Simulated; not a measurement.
Calculated with an electronic-structure code (gas phase, PBE0-D4/def2-TZVP geometries, no zero-point term in ΔE). CCSD(T)/CBS is the MP2 limit (def2-TZVPP, def2-QZVPP) plus CCSD(T) − MP2 in def2-TZVPP, frozen cores. This one scheme is used for every species. Functionals use def2-TZVPP. HSE06 is defined as in plane-wave codes. Each species was taken in one conformer, which may not be the lowest. Close contacts that the SMILES don't draw, and that count in the energies: O···B 1.68 Å in `BCO`.

Consider the ligand exchange at the Si–C bond: `BC(O)[SiH3]` + `O[SiH]` → `[SiH]O[SiH3]` + `BCO`.

| level | ΔE (eV) |
| --- | --- |
| HSE06-D4 | -0.87 |
| HF/CBS(def2) | -1.13 |

Question: What does CCSD(T)/CBS give? (Best estimate.)

Answer: The calculation gave: -0.99 eV. The listed levels differ from it by 0.12, -0.14 eV.

Largest T1 diagnostic among the species: 0.016.

At CCSD(T), def2-SVP lies −0.04 eV from the extrapolated value and def2-TZVPP −0.04 eV. From BLYP to BHLYP (50 % exact exchange), in def2-TZVPP and without D4, ΔE moves by −0.13 eV. Leaving LDA and LC-ωPBE aside and taking each functional with its dispersion term where it has one, the values, not all of them listed here, spread over 0.27 eV, from BHLYP-D4 to revPBE-D4.

CCSD(T)/CBS has its own doubt, a few kJ/mol and more with outer-core shells, so smaller differences from it don't rank the levels.

Wall times of runs on species here (4 to 11 atoms): CCSD(T)/def2-SVP single point (4 runs), 0.2 to 4.6 s each; PBE0-D4/def2-TZVP vibrational analysis (4 runs), 6 s to 3.1 min each. They ran on 2 to 4 threads of Arm Neoverse V1 or Arm Neoverse V2 (where recorded). Some hosts were shared, and the program was a development build.
